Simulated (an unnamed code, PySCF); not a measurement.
Process, species as SMILES: [OH][K] (KOH) -> [OH][K] (KOH) as triplet, charge 0
Each species is optimised on its own at B3LYP-D3(BJ) (unnamed code; def2-TZVP, def2-SVP for the largest), one conformer. The spin state of an ion or metal species was assumed, not searched.

Wanted: adiabatic triplet-singlet gap (0 K, with B3LYP-D3(BJ) harmonic zero-point energies), in kcal/mol. Cores are frozen in MP2, double hybrids, RPA and coupled cluster. Open shells: UHF or UKS. Spin-orbit coupling is left out. Frozen are the shells of the preceding noble gas and the d and f shells that filled before the atom's block. The outer core of K, Ca and their heavier congeners is not correlated, a term that matters for these elements. Non-relativistic. 

```csv
level,program,adiabatic triplet-singlet gap (kcal/mol)
HF/def2-SVP,unnamed code,30.8
SVWN5/def2-TZVPD,unnamed code,87.9
PBE0/def2-QZVPP,unnamed code,72.8
MN15/def2-TZVPD,PySCF,78.1
MP2/6-31G,unnamed code,61.0
CCSD/STO-3G,unnamed code,-24.1
```
